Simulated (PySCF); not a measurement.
Job file and geometry (Å, from PBE0-D3(BJ)/def2-SVP) of an NMR shielding run on `CCCC[Se][Si](C)(C)c1ccccc1`, C₁₂H₂₀SeSi, GIAO WP04/pcSseg-1 NMR shielding, non-relativistic, gas phase in PySCF 2.14.0, density-fitted response routines; density fitting, a coarse starting grid and PySCF grid level 2 are the driver's defaults:

```
$ OMP_NUM_THREADS=2 python probes_run.py task.json out

{"job": {"kind": "nmr", "xc": "WP04", "basis": "pcSseg-1", "pop": false}, "charge": 0, "multiplicity": 1}
C     -4.389849    -0.373073    -1.171210
C     -4.415762     0.352102     0.166825
C     -3.034864     0.683601     0.730558
C     -2.222078    -0.544178     1.103191
Se    -0.453915    -0.105178     1.852872
Si     0.755023    -0.404474    -0.068984
C      0.795045    -2.226460    -0.530767
C      0.013577     0.575381    -1.492359
C      2.497288     0.203568     0.304479
C      2.859659     0.803994     1.518644
C      4.164115     1.240670     1.746704
C      5.134418     1.088422     0.758011
C      4.795045     0.496284    -0.458200
C      3.490501     0.058948    -0.677985
H     -3.906367    -1.359711    -1.099739
H     -5.407029    -0.539425    -1.556975
H     -3.839912     0.210341    -1.927998
H     -4.977233    -0.248262     0.904789
H     -4.980086     1.293278     0.057198
H     -3.143422     1.319318     1.624446
H     -2.470004     1.287204     0.000258
H     -2.731100    -1.133440     1.880928
H     -2.072172    -1.215952     0.245645
H      1.402824    -2.386235    -1.436299
H      1.228210    -2.819292     0.288247
H     -0.217499    -2.608832    -0.734788
H     -0.992913     0.211745    -1.751538
H      0.648478     0.472507    -2.387443
H     -0.053493     1.643497    -1.238664
H      2.111421     0.941445     2.304953
H      4.423112     1.704153     2.701893
H      6.156775     1.431536     0.934695
H      5.551013     0.374035    -1.237999
H      3.246541    -0.406412    -1.638805
```

Problem. Write the output of this run.

Solution. 
```
coarse grid: 125344 points
cycle   1  E = -3187.4471636833  dE =  2.370e-01  |g| = 1.040e+00  |ddm| = 5.647e+00
cycle   2  E = -3187.3193407984  dE =  1.278e-01  |g| = 1.202e+00  |ddm| = 2.093e+00
cycle   3  E = -3187.7037086027  dE = -3.844e-01  |g| = 1.490e-01  |ddm| = 1.212e+00
cycle   4  E = -3187.7071528391  dE = -3.444e-03  |g| = 1.063e-01  |ddm| = 3.144e-01
cycle   5  E = -3187.7098890105  dE = -2.736e-03  |g| = 1.806e-02  |ddm| = 1.219e-01
cycle   6  E = -3187.7099400208  dE = -5.101e-05  |g| = 1.196e-02  |ddm| = 3.012e-02
cycle   7  E = -3187.7099783526  dE = -3.833e-05  |g| = 2.275e-03  |ddm| = 1.295e-02
cycle   8  E = -3187.7099796889  dE = -1.336e-06  |g| = 7.367e-04  |ddm| = 2.970e-03
final grid: 266936 points
cycle   9  E = -3187.7099767893  dE = -3.067e-07  |g| = 1.268e-03  |ddm| = 7.241e-03
cycle  10  E = -3187.7099755451  dE =  1.244e-06  |g| = 2.437e-03  |ddm| = 3.670e-03
cycle  11  E = -3187.7099771936  dE = -1.649e-06  |g| = 3.178e-04  |ddm| = 2.568e-03
cycle  12  E = -3187.7099772189  dE = -2.525e-08  |g| = 5.595e-05  |ddm| = 3.248e-04
cycle  13  E = -3187.7099772196  dE = -7.012e-10  |g| = 1.603e-05  |ddm| = 5.986e-05
converged SCF energy = -3187.7099772196

GIAO shielding tensors (ppm)
atom      isotropic    diamagn.    paramagn.     s11        s22        s33       span
  0 C      156.654     247.939     -91.286    143.605    156.405    169.951     26.345
  1 C      144.786     246.531    -101.744    136.407    140.650    157.302     20.894
  2 C      132.749     253.045    -120.296    113.370    125.618    159.260     45.890
  3 C      143.982     257.305    -113.323    118.148    149.531    164.267     46.119
  4 Se    1769.124    3016.187   -1247.063   1343.885   1660.224   2303.263    959.378
  5 Si     315.680     890.019    -574.338    272.602    318.633    355.805     83.202
  6 C      169.020     259.766     -90.746    159.650    170.292    177.119     17.469
  7 C      168.481     262.929     -94.448    161.538    169.620    174.286     12.749
  8 C       30.328     267.639    -237.311    -57.902    -24.367    173.252    231.154
  9 C       32.479     255.277    -222.797    -83.465     22.782    158.121    241.586
 10 C       39.486     253.193    -213.707    -72.713     29.439    161.732    234.444
 11 C       37.940     253.394    -215.454    -72.228     23.902    162.146    234.374
 12 C       39.971     252.725    -212.754    -72.340     30.351    161.901    234.242
 13 C       33.799     254.137    -220.338    -83.957     25.814    159.539    243.496
 14 H       30.486      32.993      -2.507     26.033     31.395     34.028      7.995
 15 H       30.506      22.882       7.624     26.008     27.715     37.796     11.788
 16 H       30.829      32.789      -1.960     26.716     30.299     35.471      8.756
 17 H       30.439      26.653       3.785     25.994     29.416     35.906      9.913
 18 H       30.144      25.825       4.318     24.972     28.707     36.752     11.780
 19 H       29.908      33.510      -3.601     24.155     31.359     34.210     10.056
 20 H       30.282      38.956      -8.674     25.932     31.780     33.133      7.201
 21 H       29.637      34.778      -5.141     22.607     29.585     36.719     14.112
 22 H       29.385      40.755     -11.370     22.353     30.495     35.305     12.952
 23 H       31.004      33.509      -2.505     26.179     28.897     37.937     11.758
 24 H       31.149      32.922      -1.772     27.709     28.872     36.868      9.159
 25 H       30.954      35.843      -4.889     26.105     30.800     35.957      9.852
 26 H       31.008      39.091      -8.083     25.781     30.587     36.655     10.874
 27 H       31.046      35.305      -4.260     25.955     29.250     37.932     11.977
 28 H       31.174      37.197      -6.023     28.251     29.212     36.060      7.809
 29 H       24.425      37.210     -12.785     17.969     21.962     33.345     15.376
 30 H       24.503      28.883      -4.380     20.739     24.493     28.276      7.537
 31 H       24.457      24.332       0.125     20.989     25.304     27.078      6.089
 32 H       24.448      27.355      -2.907     20.789     24.732     27.825      7.037
 33 H       24.375      35.345     -10.970     19.958     22.043     31.125     11.167
```

Problem. Turn these shieldings into chemical shifts. References, each an isolated molecule treated in the same way: 13C (σref 172.44) and 29Si (σref 338.69) and 1H (σref 31.56) vs TMS; Me2Se for 77Se (σref 1546.47).

Solution. Averaging equivalent atoms: C 8: 142.1; C 9/13: 139.3; C 11: 134.5; C 10/12: 132.7; C 2: 39.7; C 3: 28.5; C 1: 27.7; C 0: 15.8; C 6/7: 3.7; Se 4: -223; Si 5: 23.0; H 29/33: 7.16; H 31: 7.11; H 30/32: 7.09; H 21/22: 2.05; H 19/20: 1.47; H 17/18: 1.27; H 14/15/16: 0.96; H 23/24/25/26/27/28: 0.51 ppm. 

Relativistic effects, spin–orbit coupling among them, are left out; they matter for Se and for the light atoms bonded to it.

Size and cost of the density-fitted run: 369 basis functions; peak memory 3.3 GiB.

The WP04/pcSseg-1 NMR shielding run behind this (34 atoms in its input) took 66 s (wall time) on 2 threads of AMD EPYC 9R45. The host was shared with other jobs.
